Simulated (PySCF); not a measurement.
# Telling isomers of C₆H₆F₃P apart by NMR

All values are calculated (PySCF): GIAO PBE0/pcSseg-1 shieldings, geometry: GFN2-xTB. Single conformer, non-relativistic Hamiltonian, one averaged value for each set of equivalent atoms, no solvent.

Scale: $^{1}$H (31.72 ppm), $^{13}$C (186.93 ppm) vs TMS (reference shieldings calculated alike). Splittings of carbon signals by F and P are missing where no couplings were computed. Where no couplings were computed, multiplicities follow the n + 1 count of equivalent neighbours, and m marks all less simple cases (inequivalent or close neighbours, rings, F or P nearby). Shifts are as computed. Against solution values, carbons near 30 ppm lie about +3 ppm off and those near 130 ppm about +5 ppm. Of 1211 compounds with measured shifts, 218 miss one by over three times the rms of a fit or turn the order of signals round; such compounds aren't used in these exercises.

(1) Tabulate the signals of `FC(F)(F)P1C=CCC=C1`, `FC(F)(F)C1C=CPC=C1`, `C=CP(C#CC)C(F)(F)F`, `C=C/P=C(\C=C)C(F)(F)F` and their relative energies.

(2) What is the quickest way to tell FC(F)(F)C1C=CPC=C1 from C=CP(C#CC)C(F)(F)F?

(3) What is the quickest way to tell FC(F)(F)P1C=CCC=C1 from C=C/P=C(\C=C)C(F)(F)F?

(4) What is the quickest way to tell FC(F)(F)C1C=CPC=C1 from C=C/P=C(\C=C)C(F)(F)F?

## Answers

(1) 
| SMILES | carbon types | δC | δH | E rel. (kcal/mol) |
| --- | --- | --- | --- | --- |
| FC(F)(F)P1C=CCC=C1 | 1×C 4×CH 1×CH2 | 139.9, 139.9, 128.8, 32.7 | 6.73 (m, 2H), 6.59 (m, 2H), 3.01 (m, 2H) | 4.6 |
| FC(F)(F)C1C=CPC=C1 | 1×C 5×CH | 136.6, 135.7, 132.8, 48.3 | 6.75 (m, 2H), 6.54 (m, 2H), 4.60 (m, 1H), 3.08 (m, 1H) | 0.0 |
| C=CP(C#CC)C(F)(F)F | 3×C 1×CH 1×CH2 1×CH3 | 140.4, 138.5, 136.4, 119.0, 75.1, 6.2 | 6.59 (m, 1H), 6.47 (m, 1H), 6.43 (m, 1H), 2.31 (s, 3H) | 38.1 |
| C=C/P=C(\C=C)C(F)(F)F | 2×C 2×CH 2×CH2 | 190.6, 148.5, 142.7, 137.1, 134.5, 126.1 | 7.39 (m, 1H), 7.21 (m, 1H), 6.68 (m, 1H), 6.28 (m, 1H), 5.96 (m, 1H), 5.77 (m, 1H) | 25.6 |

Energies are electronic energies at PBE0/pcSseg-1 on these geometries, without zero-point or thermal terms, each for the one conformer computed, which needn't be the lowest.

(2) Count the carbon signals: 4 against 6. The first has an allylic sp3 CH at 48.3 ppm, the second a terminal =CH2 carbon at 136.4 ppm. Their most deshielded carbons lie at 136.6 and 140.4 ppm.

(3) Count the carbon signals: 4 against 6. The first has an allylic sp3 CH2 at 32.7 ppm, the second a terminal =CH2 carbon at 142.7 ppm. Their most deshielded carbons lie at 139.9 and 190.6 ppm. In the proton spectra the most deshielded non-exchanging signals are 6.73 (m, 2H) and 7.39 (m, 1H).

(4) Count the carbon signals: 4 against 6. The first has an allylic sp3 CH at 48.3 ppm, the second a terminal =CH2 carbon at 142.7 ppm. Their most deshielded carbons lie at 136.6 and 190.6 ppm. In the proton spectra the most deshielded non-exchanging signals are 6.75 (m, 2H) and 7.39 (m, 1H).

Time and hardware: 4 timed runs behind this (PBE0/pcSseg-1 NMR shielding; inputs of 16 atoms) took 33 s to 2.3 min of wall time each, on one thread of AMD EPYC 7R43 or Arm Neoverse V2 (where recorded). Some hosts were shared with other jobs, which can slow a run.
